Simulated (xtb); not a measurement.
xtb was given this input:
```
$ xtb mol.xyz --gfn 2 --uhf 1 --opt vtight --json

# file mol.xyz
5

N     -0.49314125    -0.00801416     0.04796066
C      0.76310311    -0.43835333     0.00494942
O      1.77821518     0.17441448    -0.02048304
H     -0.75625287     0.99946663    -0.04142401
H     -1.22490851    -0.66089453    -0.03328084
```

### Question
What does this run give for the dipole moment, total energy at the end of the optimisation?

### Answer

```
Quantity                                           Value
-------------------------------------------  -----------
dipole moment                                     4.10 D
total energy at the end of the optimisation  -10.0619 Eh
```
